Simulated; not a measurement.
Reactions of H$_{8}$O$_{2}$Si$_{3}$ (`O[SiH2][SiH](O)[SiH3]`).

Program: an electronic-structure code. Geometries: PBE0-D4/def2-TZVP. ΔE: electronic, gas phase. CCSD(T)/CBS adds triple-zeta CCSD(T) − MP2 to the extrapolated MP2 energy (def2 sets, frozen cores). This one scheme is used for every species. One conformer a species, not always the lowest.

Question: Order these by ΔE at CCSD(T)/CBS, lowest first. (An estimate is asked.)
A. `O[SiH2][SiH](O)[SiH3]` + `CO[SiH2]N` → `O[SiH2][SiH3]` + `CO[SiH2]N[SiH2]O`
B. `O[SiH2][SiH](O)[SiH3]` + `O[SiH2]F` → `O[SiH2]O[SiH2]F` + `O[SiH2][SiH3]`
C. `O[SiH2][SiH](O)[SiH3]` + `[AlH2][O][SiH3]` → `O[SiH]([SiH3])O[SiH3]` + `O[SiH2][AlH2]`
D. `O[SiH2][SiH](O)[SiH3]` + HCl → `O[SiH2][SiH](O)Cl` + SiH₄
E. `O[SiH2][SiH](O)[SiH3]` + `C=COC=O` → `C=C[SiH](O)[SiH2]O` + `O=CO[SiH3]`
F. `O[SiH2][SiH](O)[SiH3]` → `O[SiH](O)[SiH2][SiH3]`
G. `O[SiH2][SiH](O)[SiH3]` + `FC1BN1` → `[SiH3]C1BN1` + `O[SiH2][SiH](O)F`

Answer: G (-203.5 kJ/mol), E (-160.2 kJ/mol), B (-135.6 kJ/mol), D (-111.5 kJ/mol), A (-82.0 kJ/mol), F (-40.5 kJ/mol), C (+42.3 kJ/mol).

Largest T1 diagnostic: 0.016, for `O=CO[SiH3]`.

Wall times of runs on species here: PBE0-D4/def2-TZVP vibrational analysis (13 runs), 1.5 s to 2.4 min each. They ran on 2 to 4 threads of various AMD EPYC, Arm Neoverse and Intel Xeon processors (where recorded), plus one NVIDIA H100 GPU for one of the runs. Some shared hosts and GPUs; development build.
